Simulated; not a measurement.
Reactions of BFH$_{6}$OSi$_{2}$ (`B[SiH2]O[SiH2]F`).

Computed with an electronic-structure code on PBE0-D4/def2-TZVP structures; ΔE is electronic, products minus reactants. CCSD(T)/CBS adds triple-zeta CCSD(T) − MP2 to the extrapolated MP2 energy (def2 sets, frozen cores). This one scheme is used for every species. DFT in def2-TZVPP. def2 core potentials past Kr. For Ge, Sb, Sn outer-core shells are correlated without core-valence functions, which leaves a few kJ/mol of doubt a bond. Scalar relativity is left out up to krypton. Each species was taken in one conformer, which may not be the lowest.

```
                                                                    reaction  CCSD/CBS(def2) (kJ/mol)  PBE0-D4 (kJ/mol)  MP2/CBS(def2) (kJ/mol)  CCSD(T)/CBS(def2) (kJ/mol)
               `B[SiH2]O[SiH2]F` + `FC(F)F` → `BC(F)(F)F` + `F[SiH2]O[SiH3]`                       -3                 3                      -6                          -3
             `B[SiH2]O[SiH2]F` + `CCC(O)=S` → `BCC(O)=S` + `C[SiH2]O[SiH2]F`                      -80               -82                     -89                         -81
                          `B[SiH2]O[SiH2]F` + HCl → `F[SiH2]O[SiH2]Cl` + BH₃                     -129              -120                    -141                        -129
                 `B[SiH2]O[SiH2]F` + `BN(C)C` → `C[SiH2]O[SiH2]F` + `BN(B)C`                     -195              -188                    -206                        -195
`B[SiH2]O[SiH2]F` + `[OH][SnH2][Cl]` → `[OH][SnH]([Cl])[SiH2]F` + `B[SiH2]O`                      118               101                     116                         115
                 `B[SiH2]O[SiH2]F` + `C=C=CN` → `BNC=C=C` + `F[SiH2]O[SiH3]`                     -178              -175                    -188                        -180
  `B[SiH2]O[SiH2]F` + `N[CH](O)[GeH3]` → `B[SiH2]C(N)O` + `F[SiH2][O][GeH3]`                       61                53                      60                          59
   `B[SiH2]O[SiH2]F` + `O[SiH2][SiH3]` → `O[SiH2][SiH2][SiH2]F` + `B[SiH2]O`                      136               115                     138                         132
  `B[SiH2]O[SiH2]F` + `[SiH3][SbH2]` → `[BH2][SbH][SiH3]` + `F[SiH2]O[SiH3]`                      -43               -38                     -57                         -46
                          `B[SiH2]O[SiH2]F` + HCl → `B[SiH2]Cl` + `O[SiH2]F`                        9                 0                       4                           7
```

Largest T1 diagnostic: 0.016, for `BCC(O)=S`.

Wall-clock times of runs on species here (2 to 13 atoms): PBE0-D4/def2-TZVPP single point (26 runs), 0.2 to 8.5 s each on 2 to 4 threads; PBE0-D4/def2-TZVP relaxation (26 runs), 0.65 s to 4 min each on 2 to 4 threads; CCSD(T)/def2-TZVPP single point (26 runs), 0.25 s to 9.9 min each on 2 to 4 threads, plus one NVIDIA H100 GPU for 2 of the runs; PBE0-D4/def2-TZVP vibrational analysis (19 runs), 1.5 s to 5 min each on 2 to 4 threads. They ran on various AMD EPYC and Arm Neoverse processors (where recorded). Some hosts and some GPUs were shared, and the program was a development build.
